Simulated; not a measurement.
Results of a calculation; reference values are marked as such.
Species: Kr3+. Configuration: [Ar] 3d10 4s2 4p3 (the NIST ground configuration).

Code: a radial shooting solver on a logarithmic mesh with Libxc functionals. Model: scalar-relativistic Kohn-Sham, exchange-only PBE, spin-polarised, spherical densities, point nucleus; open shells are filled with parallel spins first.

Energy parts (hartree):
total: -2785.92662
kinetic: 2851.33659
electron-nucleus: -6675.05813
Hartree: 1131.49119
exchange: -93.69626

Orbitals (lengths in bohr, moments of r in powers of bohr):
1s up: occ. 1; eigenvalue (hartree) -521.8317; <1/r> 36.76
1s down: occ. 1; eigenvalue (hartree) -521.8213; <1/r> 36.76
2s up: occ. 1; eigenvalue (hartree) -69.96602; <1/r> 8.164
2s down: occ. 1; eigenvalue (hartree) -69.96040; <1/r> 8.164
2p up: occ. 3; eigenvalue (hartree) -62.03706; <1/r> 7.985
2p down: occ. 3; eigenvalue (hartree) -62.02725; <1/r> 7.985
3s up: occ. 1; eigenvalue (hartree) -11.12475; <1/r> 2.701
3s down: occ. 1; eigenvalue (hartree) -11.11038; <1/r> 2.701
3p up: occ. 3; eigenvalue (hartree) -8.60012; <1/r> 2.548
3p down: occ. 3; eigenvalue (hartree) -8.58367; <1/r> 2.549
3d up: occ. 5; eigenvalue (hartree) -4.42096; <1/r> 2.273
3d down: occ. 5; eigenvalue (hartree) -4.40014; <1/r> 2.280
4s up: occ. 1; eigenvalue (hartree) -2.18834; <1/r> 0.9075
4s down: occ. 1; eigenvalue (hartree) -2.03414; <1/r> 0.9141
4p up: occ. 3; eigenvalue (hartree) -1.61021; <1/r> 0.7905
4p down: occ. 0; eigenvalue (hartree) -1.45663; <1/r> 0.7842

The highest occupied level is 4p up at -43.816 eV. Summed over all electrons, <r^2> = 21.07 bohr^2, which gives a Langevin (diamagnetic) susceptibility term of -16.7 x 10^-6 cm^3/mol.

The run behind this took 0.17 s on one thread (processor not recorded).
